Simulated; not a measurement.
Reactions of `[F][Ti]([F])([SH])[Cl]`.

Program: an electronic-structure code. Geometries: PBE0-D4/def2-TZVP. ΔE: electronic, gas phase. CBS: MP2 limit from def2 TZ/QZ plus the TZ coupled-cluster correction, frozen cores. This one scheme is used for every species. DFT in def2-TZVPP. B3LYP here is the variant with VWN-RPA as its local correlation; programs differ in this. Elements past krypton have def2 core potentials. For Br, In, Ti outer-core shells are correlated without core-valence functions, which leaves a few kJ/mol of doubt a bond. Scalar relativity is left out up to krypton. Each species was taken in one conformer, which may not be the lowest.

```tsv
reaction	r2SCAN-D4 (eV)	B2PLYP (eV)	B3LYP-D4 (eV)	CCSD(T)/CBS(def2) (eV)
`[F][Ti]([F])([SH])[Cl]` + CH₃SH → `C[S][Ti]([F])([F])[Cl]` + H₂S	-0.08	-0.06	-0.08	-0.10
`[F][Ti]([F])([SH])[Cl]` + `C#C[SiH](F)OC` → `C[O][Ti]([F])([SH])[Cl]` + `C#C[SiH](F)F`	-0.19	-0.29	-0.23	-0.32
`[F][Ti]([F])([SH])[Cl]` + H₂S → `[F][Ti]([F])([SH])[SH]` + HCl	0.59	0.59	0.59	0.56
`[F][Ti]([F])([SH])[Cl]` + `BB(C)F` → `[F][Ti]([F])([F])[SH]` + `BB(C)Cl`	0.15	0.25	0.21	0.24
`[F][Ti]([F])([SH])[Cl]` + H–F → `[F][Ti]([F])([F])[SH]` + HCl	-0.22	-0.18	-0.20	-0.10
`[F][Ti]([F])([SH])[Cl]` + HBr → `[F][Ti]([F])([Cl])[Br]` + H₂S	-0.58	-0.59	-0.57	-0.58
`[F][Ti]([F])([SH])[Cl]` + `OC([SiH3])Cl` → `[F][Ti]([SH])([Cl])[Cl]` + `OC(F)[SiH3]`	0.31	0.24	0.28	0.27
`[F][Ti]([F])([SH])[Cl]` + H₂O → `[OH][Ti]([F])([F])[SH]` + HCl	0.22	0.21	0.19	0.22
`[F][Ti]([F])([SH])[Cl]` + `OCCCS` → `[F][Ti]([F])([SH])[SH]` + `OCCCCl`	0.65	0.64	0.63	0.63
`[F][Ti]([F])([SH])[Cl]` + `[OH][In]([Cl])[Cl]` → `[OH][Ti]([F])([SH])[Cl]` + `[F][In]([Cl])[Cl]`	0.17	0.13	0.11	0.10
```

Largest T1 diagnostic: 0.026, for `[F][Ti]([F])([SH])[SH]`, so its coupled-cluster energy is less sure.

Wall times of runs on species here (2 to 13 atoms): PBE0-D4/def2-TZVPP single point (25 runs), 0.15 to 17 s each on 2 to 4 threads, plus one NVIDIA H100 GPU for 2 of the runs; PBE0-D4/def2-TZVP vibrational analysis (20 runs), 0.8 s to 3.2 min each on 2 to 4 threads, plus one NVIDIA H100 GPU for one of the runs. They ran on various AMD EPYC, Arm Neoverse and Intel Xeon processors (where recorded). Some hosts and some GPUs were shared with other jobs. The program was a development build.
